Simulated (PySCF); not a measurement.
# Basis-set dependence of population analyses: `CCC[AsH2]`

Compound: C3H9As.
Bonds: C1–C2, C2–C3, C3–As4. Hydrogens: H5, H6, H7 on C1; H8, H9 on C2; H10, H11 on C3; H12, H13 on As4.

PBE0 throughout (PySCF), one geometry, spherical d and f functions. One conformer (not necessarily the lowest) at the PBE0-D3(BJ)/def2-SVP geometry, without solvent, vibrations or thermal averaging. The calculation is non-relativistic, for arsenic too. Atoms taken as equivalent share a column and are averaged. The first 7 of 8 kinds of atom are listed.

Mulliken charges (e):

| basis | functions | C1 | C2 | C3 | As4 | H5/H6/H7 | H8/H9 | H10/H11 |
| --- | --- | --- | --- | --- | --- | --- | --- | --- |
| STO-3G | 42 | -0.233 | -0.140 | -0.254 | +0.241 | +0.078 | +0.073 | +0.074 |
| pcSseg-0 | 70 | -0.635 | -0.517 | -0.831 | +0.171 | +0.234 | +0.247 | +0.270 |
| 6-31G | 72 | -0.494 | -0.312 | -0.594 | +0.264 | +0.171 | +0.170 | +0.193 |
| 6-31G* | 92 | -0.531 | -0.330 | -0.434 | -0.043 | +0.181 | +0.173 | +0.188 |
| cc-pVDZ | 114 | -0.094 | -0.101 | -0.215 | +0.086 | +0.048 | +0.042 | +0.063 |
| def2-SVP | 119 | -0.094 | -0.099 | -0.230 | +0.106 | +0.048 | +0.045 | +0.068 |
| aug-cc-pVDZ | 186 | +0.478 | +0.541 | +0.073 | -0.137 | -0.149 | -0.235 | -0.228 |
| def2-TZVP | 195 | -0.379 | -0.177 | -0.296 | -0.086 | +0.124 | +0.107 | +0.134 |
| cc-pVTZ | 259 | -0.291 | -0.181 | -0.264 | +0.089 | +0.101 | +0.098 | +0.104 |

IAO charges (e):

```
      basis  functions      C1      C2      C3     As4  H5/H6/H7   H8/H9  H10/H11
     STO-3G         42  -0.392  -0.257  -0.446  +0.359    +0.132  +0.129   +0.127
   pcSseg-0         70  -0.423  -0.260  -0.442  +0.169    +0.143  +0.140   +0.150
      6-31G         72  -0.431  -0.252  -0.431  +0.178    +0.144  +0.138   +0.149
     6-31G*         92  -0.411  -0.241  -0.407  +0.169    +0.137  +0.132   +0.141
    cc-pVDZ        114  -0.410  -0.240  -0.413  +0.186    +0.136  +0.131   +0.140
   def2-SVP        119  -0.400  -0.236  -0.409  +0.194    +0.133  +0.129   +0.137
aug-cc-pVDZ        186  -0.422  -0.246  -0.418  +0.179    +0.140  +0.135   +0.143
  def2-TZVP        195  -0.424  -0.248  -0.426  +0.193    +0.141  +0.135   +0.145
    cc-pVTZ        259  -0.425  -0.248  -0.426  +0.190    +0.141  +0.136   +0.145
```

Some averages cover members that differ in this geometry, most widely: H5/H6/H7, Mulliken in aug-cc-pVDZ -0.172 to -0.132 e.

Question: Which scheme is steadiest as the basis changes?

Answer: Largest range over the bases for any column: IAO 0.19 e, Mulliken 1.11 e. IAO charges move least and Mulliken charges most, counted in e. Without the minimal STO-3G basis the ranges are IAO 0.03, Mulliken 1.11 e.

Question: How much do the charges still move between the two largest bases, def2-TZVP and cc-pVTZ?

Answer: At most, over all atoms: Mulliken 0.175 e, IAO 0.003 e.

Question: What do the same runs give for the total energy, the frontier levels and the dipole moment?

Answer: 
```csv
basis,energy (Eh),HOMO (eV),LUMO (eV),μ (D)
STO-3G,-2328.5776,-4.56,6.13,1.07
pcSseg-0,-2352.3589,-7.03,0.84,1.32
6-31G,-2354.7802,-6.89,0.93,1.41
6-31G*,-2354.8831,-6.94,0.96,1.33
cc-pVDZ,-2355.1530,-6.97,0.78,1.13
def2-SVP,-2354.8187,-7.00,0.75,1.12
aug-cc-pVDZ,-2355.1611,-7.04,-0.25,1.18
def2-TZVP,-2355.2204,-7.04,0.44,1.15
cc-pVTZ,-2355.2610,-7.05,0.43,1.18
```

The dipole is fixed by the density alone, so its range of 0.34 D shows that the density itself changes with the basis, not only its division among atoms.

Timing: 9 timed runs behind this (inputs of 13 atoms) took 2.9 to 25 s of wall time each (median 7.2 s), on one thread of Arm Neoverse V2. For example: PBE0/STO-3G NMR shielding, 2.9 s; PBE0/6-31G NMR shielding, 5.7 s; PBE0/6-31G* NMR shielding, 5.9 s; PBE0/cc-pVDZ NMR shielding, 7.9 s; PBE0/def2-TZVP NMR shielding, 16 s; PBE0/cc-pVTZ NMR shielding, 25 s. Each time covers all that its run computed. The hosts were shared with other jobs, which can slow a run.
